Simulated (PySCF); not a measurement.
# Working out the ionisation energy of Tl

Tl [Xe] 4f14 5d10 6s2 6p1 (2P) → Tl⁺ [Xe] 4f14 5d10 6s2 (1S). All numbers are calculated (PySCF 2.14, scalar relativity by spin-free X2C-1e, in aug-cc-pwCVTZ-DK3 (11s10p8d5f1g, 125 functions)). Frozen: [Xe] 4f14 5d10. Energies in hartree (1 hartree = 27.21139 eV):

```csv
part,Tl (lower),Tl⁺ (upper)
UHF,-20241.752395,-20241.568762
CCSD correlation,-0.035896,-0.027668
(T),-0.000555,0.000000
```

Problem. What does Hartree-Fock give?

Solution. (-20241.568762) − (-20241.752395) = 0.183633 hartree = 4.997 eV.

Problem. What do CCSD and CCSD(T) give?

Solution. The CCSD correlation energies differ by 0.008228 hartree = 0.224 eV and the triples by 0.000555 hartree = 0.015 eV, so CCSD gives 5.221 eV and CCSD(T) 5.236 eV.

Measured between the centres of the two terms (NIST): 5.464 eV, so CCSD(T) (valence) is off by -0.228 eV.

What remains against the reference includes basis incompleteness, the frozen core and higher excitations.
